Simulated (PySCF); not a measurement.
N2O, triplet (typed; the unrestricted solution is spin-contaminated), at a GFN2-xTB geometry (a higher spin typed on purpose: for a closed-shell molecule this is an excited state); HF/pcseg-1 run with PySCF.

The PySCF input:
```python
from pyscf import gto, scf

mol = gto.M(
    atom='''
N    -1.112080    0.187701   -0.087967
N    -0.066697   -0.372410    0.096626
O     1.031429    0.161620   -0.007577
''',
    basis='pcseg-1',
    charge=0,
    spin=2,
    verbose=3,
)

mf = scf.UHF(mol)
mf.kernel()
mf.analyze()
```

Output, abridged:

```
converged SCF energy = -183.562426936569  <S^2> = 2.1503842  2S+1 = 3.0986347
**** MO energy ****
                             alpha | beta                alpha | beta
MO #1   energy= -20.7117459119072  | -20.6689724313428  occ= 1 | 1
MO #2   energy= -15.7241642020387  | -15.7311847612537  occ= 1 | 1
MO #3   energy= -15.6755822247891  | -15.6264155858162  occ= 1 | 1
MO #4   energy= -1.64919346695739  | -1.57286166418093  occ= 1 | 1
MO #5   energy= -1.39033619982566  | -1.26691892346757  occ= 1 | 1
MO #6   energy= -0.921351234247238 | -0.826284739902432 occ= 1 | 1
MO #7   energy= -0.827134555554772 | -0.744029251378184 occ= 1 | 1
MO #8   energy= -0.737150426466677 | -0.652217869260752 occ= 1 | 1
MO #9   energy= -0.731510682822786 | -0.606444835420721 occ= 1 | 1
MO #10  energy= -0.616936026956291 | -0.473643236399419 occ= 1 | 1
MO #11  energy= -0.533964357201072 | 0.0442586327356151 occ= 1 | 0
MO #12  energy= -0.466433300900746 | 0.112817305863413  occ= 1 | 0
MO #13  energy= 0.129714263572663  | 0.147867485118673  occ= 0 | 0
MO #14  energy= 0.444207895962586  | 0.482705421038971  occ= 0 | 0
MO #15  energy= 0.493157691557649  | 0.531002594431424  occ= 0 | 0
MO #16  energy= 0.758749454336534  | 0.806282439603549  occ= 0 | 0
MO #17  energy= 0.78896052229338   | 0.806867482311593  occ= 0 | 0
MO #18  energy= 0.796072130302307  | 0.829790548202431  occ= 0 | 0
MO #19  energy= 0.822951017427115  | 0.899327918131667  occ= 0 | 0
MO #20  energy= 0.883725372071984  | 0.960242381687041  occ= 0 | 0

To work with the spin densities directly, `use mulliken_meta_spin()` only printing them here.

 ** Mulliken spin pop alpha/beta on meta-lowdin orthogonal AOs **
 ** Mulliken Spin Density (per atom)  **
spin density of  0 N =      1.31993
spin density of  1 N =     -0.22192
spin density of  2 O =      0.90199
 ** Mulliken pop alpha/beta on meta-lowdin orthogonal AOs **
 ** Mulliken atomic charges   ( Nelec_alpha | Nelec_beta ) **
charge of  0N =     -0.09052  (     4.20522      2.88529 )
charge of  1N =      0.18448  (     3.29680      3.51872 )
charge of  2O =     -0.09397  (     4.49798      3.59599 )
Dipole moment(X, Y, Z, Debye):  0.43876, -0.09054,  0.03908
```
